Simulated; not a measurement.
Q: These are the eigenvalues of the occupied orbitals of an atom or ion with whole-number occupations (hartree). All-electron calculation, scalar-relativistic Kohn-Sham, SCAN, spin-polarised, spherical densities, finite nucleus; meta-GGA in the generalised Kohn-Sham scheme; Fermi nuclear charge, rms radius of each element as measured or else 0.836 A^(1/3) + 0.57 fm. Program: a radial shooting solver on a logarithmic mesh with Libxc functionals.

orbital  eigenvalue
1s up     -4043.687
1s down   -4043.687
2s up     -751.2542
2s down   -751.2538
2p up     -628.9349
2p down   -628.9344
3s up     -188.9454
3s down   -188.9451
3p up     -154.6357
3p down   -154.6354
3d up     -123.6904
3d down   -123.6899
4s up     -47.87699
4s down   -47.87632
4p up     -36.61284
4p down   -36.61225
4d up     -24.85356
4d down   -24.85278
4f up     -12.31101
4f down   -12.31007
5s up     -10.64303
5s down   -10.64031
5p up      -7.22005
5p down    -7.21659
5d up      -3.48911
5d down    -3.48330
6s down    -1.80680
6s up      -1.80161
6p up      -0.96401
6p down    -0.96058
7s up      -0.23009
7s down    -0.19253
6d up      -0.19176
7p up      -0.08268

Which element is it, and in what charge state? The configuration may be excited. Open shells, if any, are filled with parallel spins first.

A: Z = 90, thorium, charge 0: Th in [Rn] 6d1 7s2 7p1. The list shows which subshells hold electrons but not how many an open one holds; the 1s level, -4043.7 hartree, gives Z - s = 89.9 by -(Z - s)^2/2, which with screening and relativity narrows Z to a few neighbours, and the depths of the outer levels then fix element, charge and occupations together.

The run behind this took 0.33 s on one thread (processor not recorded).
